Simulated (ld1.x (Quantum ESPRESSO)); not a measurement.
## Logarithmic derivatives: oxygen (O), RRKJ

| Quantity | Value |
| --- | --- |
| Element | oxygen (O) |
| Generator | ld1.x (Quantum ESPRESSO) 7.5 |
| Type | norm-conserving RRKJ (Kleinman–Bylander form) |
| Functional | PBE |
| Relativity | scalar-relativistic |
| Frozen core | [He] |
| Valence charge | 6 |
| Reference configuration | 2s2 2p3 (charge +1) |
| Partial waves | 2s (bound): rc 0.90 bohr; 2p (bound): rc 1.15 bohr |
| Local potential | all-electron potential smoothed inside 0.70 bohr (lloc = -1) |
| Core correction | Bessel-smoothed model core inside 0.45 bohr |

The phase is arctan(r·u′/u) with u = r·R(r), unwrapped; energies in Ry, scanned from -5 to 5 Ry. A pole is an energy at which the radial function vanishes at the test radius. The pseudo phase is shifted by a multiple of π to meet the all-electron one at the reference energy, and phase errors are pseudo minus all-electron; the curves can meet again beyond the range given. Levels narrower than the energy grid can be missing from the lists of poles.

| channel | radius (bohr) | reference energy (Ry) | poles, all-electron | poles, pseudo | unbroken range about the reference energy with phases within 0.05 rad | phase error 1 Ry above the reference energy (rad) |
| --- | --- | --- | --- | --- | --- | --- |
| s | 1.25 | -2.92 | 0.85 | 0.83 | the whole range | -0.000 |
| p | 1.25 | -1.80 | 1.05 | 1.09 | the whole range | +0.001 |

Phases in the p channel:

```tsv
E (Ry)	all-electron	pseudo
-5.00	1.042	1.043
-4.48	0.968	0.969
-3.96	0.859	0.861
-3.44	0.688	0.690
-2.92	0.399	0.401
-2.40	-0.069	-0.068
-1.88	-0.609	-0.609
-1.36	-0.998	-0.997
-0.84	-1.229	-1.228
-0.32	-1.371	-1.369
0.20	-1.466	-1.463
0.72	-1.535	-1.532
1.24	-1.589	-1.584
1.76	-1.633	-1.628
2.28	-1.672	-1.665
2.80	-1.707	-1.699
3.32	-1.741	-1.730
3.84	-1.775	-1.761
4.36	-1.809	-1.793
4.88	-1.847	-1.826
```

Cost: the run behind this took 0.64 s on one thread (processor not recorded).
